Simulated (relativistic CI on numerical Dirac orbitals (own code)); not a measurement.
Method of calculation: Dirac-Coulomb-Breit CI, orbitals from a KLI potential per configuration, QED by a radiative potential, unscaled Slater integrals (own radial code, finite nucleus).

Configurations in the expansion (outside the closed core 1s2): 2s²2p⁵, 2s2p⁶, 2s²2p⁴3s, 2s²2p⁴3p, 2s²2p⁴3d, 2p⁶3s, 2p⁶3p, 2s2p⁵3s, 2p⁶3d, 2s2p⁵3p, 2s²2p⁴4s, 2s2p⁵3d, 2s²2p⁴4p, 2s²2p⁴4d, 2s²2p⁴4f, 2s²2p³3s², 2s²2p³3s3p, 2s²2p⁴5s, 2s²2p³3s3d, 2s²2p⁴5p, 2s²2p³3p², 2s²2p⁴5d, 2s²2p⁴5f, 2s²2p⁴5g, 2s²2p³3p3d, 2s2p⁵4s, 2s2p⁴3s², 2s²2p³3d², 2s2p⁵4p, 2s2p⁵4d, 2s2p⁵4f, 2s2p⁴3s3p, 2s2p⁴3s3d, 2s2p⁴3p², 2s2p⁴3p3d, 2s2p⁵5s. Levels of other configurations are missing.

At this charge energies of transitions that change n are usually good to better than 1 %, and those within a shell (Δn = 0) to a few per cent.

Outline of the computed level scheme of No XCIV. Lowest level of each configuration: 2s²2p⁵ ²P°3/2 at 0.0 eV; 2s2p⁶ ²S1/2 at 7435.5 eV; 2s²2p⁴3s ⁴P5/2 at 15782.7 eV; 2s²2p⁴3p ²D°5/2 at 16016.8 eV; 2s²2p⁴3d ²F7/2 at 18129.0 eV; 2s2p⁵3s ⁴P°5/2 at 23138.5 eV; 2s²2p⁴4s ⁴P5/2 at 23348.3 eV; 2s2p⁵3p ²D5/2 at 23378.5 eV; 2s²2p⁴4p ²D°5/2 at 23443.8 eV.

Some strong electric-dipole decays among the lowest 45 levels: 2s²2p⁴3d ²P3/2 → 2s²2p⁵ ²P°3/2 (7.6e+15 s⁻¹); 2s²2p⁴3d ²D5/2 → 2s²2p⁵ ²P°3/2 (6.8e+15 s⁻¹); 2s²2p⁴3d ²D5/2 → 2s²2p⁵ ²P°3/2 (3.5e+15 s⁻¹); 2s²2p⁴3d ²P1/2 → 2s²2p⁵ ²P°3/2 (2.8e+15 s⁻¹); 2s2p⁵3p ²D5/2 → 2s²2p⁵ ²P°3/2 (1.9e+15 s⁻¹); 2s²2p⁴3d ⁴P1/2 → 2s²2p⁵ ²P°3/2 (1.6e+15 s⁻¹); 2s²2p⁴3s ²P3/2 → 2s²2p⁵ ²P°3/2 (1.3e+15 s⁻¹); 2s2p⁵3p ²D3/2 → 2s²2p⁵ ²P°3/2 (1.2e+15 s⁻¹).

LS names give the leading component of a level, which can be under half, so a name can repeat, a term be missing and a line seem to break the LS rules.

The run behind this needed 3.9 s of wall time on one thread (processor not recorded).
